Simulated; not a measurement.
Values are calculated unless marked as measured or tabulated.
Initial-state core-level shifts of the fermium ion Fm3+ when its valence configuration changes from [Rn] 5f11. Code: a radial shooting solver on a logarithmic mesh with Libxc functionals. Model: Dirac Kohn-Sham, PBE, spin-unpolarised, spherical densities, point nucleus; open shells fill j = l - 1/2 first. Shifts are changes of the shell-averaged eigenvalues in eV (positive: less bound).

| valence | 3p | 3d | 4d | 6s |
|---|---|---|---|---|
| 5f9 7p2 | -19.435 | -19.425 | -19.263 | -14.073 |
| 5f10 6d1 | -6.214 | -6.198 | -6.160 | -3.825 |
| 5f10 7s1 | -8.435 | -8.429 | -8.369 | -6.029 |
| 5f8 7s1 7p2 | -29.049 | -29.034 | -28.711 | -20.258 |
| 5f10 7p1 | -9.419 | -9.413 | -9.356 | -7.005 |
| 5f9 6d1 7p1 | -16.076 | -16.053 | -15.921 | -10.845 |

Cost: 7 timed runs behind this needed 0.23 to 0.26 s of wall time each (median 0.24 s), on one thread (processor not recorded).
